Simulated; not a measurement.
The thallium ion Tl+, 80 electrons, occupied as [Xe] 4f14 5d10 6s1 6p1 (not the ground configuration). All-electron calculation, scalar-relativistic Kohn-Sham, r2SCAN, spin-polarised, spherical densities, finite nucleus; open shells are filled with parallel spins first (spin-orbit coupling, left out, can overturn this in heavy ions); meta-GGA in the generalised Kohn-Sham scheme; Fermi nuclear charge, rms radius 5.4759 fm. Program: a radial shooting solver on a logarithmic mesh with Libxc functionals.

Normalised radial functions P(r) = r R(r), r in bohr:

r,6s up,6p up
0.003413,0.0654,0.0058
0.003973,0.0696,0.0074
0.004662,0.0735,0.0096
0.005428,0.0761,0.0122
0.006319,0.0775,0.0154
0.007415,0.0769,0.0195
0.008632,0.0739,0.0243
0.01013,0.0675,0.0305
0.01179,0.0578,0.0373
0.01373,0.0440,0.0452
0.01611,0.0249,0.0544
0.01876,0.0025,0.0637
0.02183,-0.0234,0.0730
0.02562,-0.0526,0.0817
0.02983,-0.0797,0.0877
0.03473,-0.1025,0.0898
0.04075,-0.1172,0.0856
0.04744,-0.1174,0.0737
0.05567,-0.0987,0.0511
0.06481,-0.0611,0.0200
0.07545,-0.0064,-0.0186
0.08854,0.0617,-0.0626
0.1031,0.1227,-0.0997
0.12,0.1627,-0.1227
0.1408,0.1640,-0.1212
0.1639,0.1162,-0.0890
0.1924,0.0188,-0.0243
0.224,-0.0960,0.0547
0.2607,-0.1960,0.1301
0.306,-0.2420,0.1780
0.3562,-0.2012,0.1720
0.4147,-0.0787,0.1086
0.4866,0.1026,-0.0073
0.5665,0.2667,-0.1344
0.6595,0.3637,-0.2408
0.7739,0.3488,-0.2931
0.901,0.2165,-0.2655
1.057,-0.0155,-0.1554
1.231,-0.2704,0.0062
1.433,-0.5022,0.1931
1.682,-0.6747,0.3829
1.958,-0.7477,0.5283
2.279,-0.7311,0.6194
2.674,-0.6358,0.6458
3.113,-0.5008,0.6066
3.625,-0.3542,0.5179
4.253,-0.2163,0.3943
4.952,-0.1174,0.2736
5.811,-0.0519,0.1646
6.765,-0.0199,0.0889
7.875,-0.0063,0.0415
9.242,-0.0015,0.0156
10.76,-0.0003,0.0051

6s up: eigenvalue -18.766 eV, 5 radial nodes at r = 0.0190, 0.0766, 0.197, 0.446, 1.05 bohr, <r> = 2.37 bohr, 90 % of the charge inside 3.46 bohr. 6p up: eigenvalue -9.823 eV, 4 radial nodes at r = 0.0703, 0.202, 0.482, 1.22 bohr, <r> = 3.08 bohr, 90 % of the charge inside 4.54 bohr.

The calculation behind this took 0.39 s on one thread (processor not recorded).
